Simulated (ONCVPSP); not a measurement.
Building the ONCV potential for protactinium (LDA (Perdew-Wang 92), scalar-relativistic).

ONCVPSP 4.0.1 input, shortened (lines: element, Z, core and valence counts, functional; n l f; lmax; l rc ep ncon nbas qcut; lloc lpopt rc5 dvloc0; l nproj debl; icmod fcfact rcfact), LDA (Perdew-Wang 92), scalar-relativistic:

```
  Pa 91.00   13    6  -001012      upf
    1    0    2.00
    2    0    2.00
    2    1    6.00
    3    0    2.00
    3    1    6.00
    3    2   10.00
    4    0    2.00
    4    1    6.00
    4    2   10.00
    4    3   14.00
    5    0    2.00
    5    1    6.00
    5    2   10.00
    5    3    2.00
    6    0    2.00
    6    1    6.00
    6    2    1.00
    7    0    1.00
    7    1    1.00
    3
    0    1.90    0.00    4    8    8.30
    1    3.05    0.00    3    8    4.90
    2    3.70    0.00    3    7    4.70
    3    1.80    0.00    4    9    8.20
    4    1    1.80    6.00
    0    2    0.90
    1    2    0.90
    2    3    2.80
    3    2    1.60
    3    6.00    1.55
```

(1) Is a potential produced?

Answers

(1) No. ONCVPSP 4.0.1 stopped with "ERROR pspot: first pseudo wave function has node, program will stop": the optimised pseudo-wave of the first projector has a node, so the radial equation cannot be inverted for a potential. It happened in the s channel.

Run time: the ONCVPSP run behind this lasted 0.28 s of wall time on one thread (processor not recorded).
